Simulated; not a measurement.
Dispersion coefficients C6 (hartree bohr^6) between ground-configuration atoms and ions, from the Casimir-Polder integral (3/pi) of alpha_A(iw) alpha_B(iw). Method: scalar-relativistic Kohn-Sham, exchange-only LDA, spin-polarised, spherical densities, finite nucleus; open shells are filled with parallel spins first (spin-orbit coupling, left out, can overturn this in heavy ions); Fermi nuclear charge, rms radius of each element as measured or else 0.836 A^(1/3) + 0.57 fm; computed with a radial shooting solver on a logarithmic mesh with Libxc functionals. Response by self-consistent Sternheimer equations with the Hartree and adiabatic exchange-only LDA kernel, the relativistic mass of each level held fixed and spin-orbit coupling left out. For heavy and open-shell atoms this level of theory can miss by tens of per cent.

| C6 | Cs+ | Nb+ | Ti2+ | Bh | Ca2+ |
|---|---|---|---|---|---|
| Cs+ | 147.3 |  |  |  |  |
| Nb+ | 168.6 | 211.1 |  |  |  |
| Ti2+ | 50.24 | 57.20 | 17.44 |  |  |
| Bh | 313.8 | 393.5 | 106.0 | 735.6 |  |
| Ca2+ | 39.47 | 42.59 | 13.85 | 78.49 | 11.38 |

Static polarisabilities (bohr^3): Cs+ ([Xe]) 16.80, Nb+ ([Kr] 4d4) 32.08, Ti2+ ([Ar] 3d2) 5.868, Bh ([Rn] 5f14 6d5 7s2) 56.91, Ca2+ ([Ar]) 3.406. The combination rule 2 Ca Cb / ((alpha_b/alpha_a) Ca + (alpha_a/alpha_b) Cb) gives 54.96 for Ti2+-Nb+, against 57.20 from the integral.

Run times: 5 timed runs behind this took 0.49 to 4.6 s of wall time each (median 1.1 s), on one thread (processor not recorded).
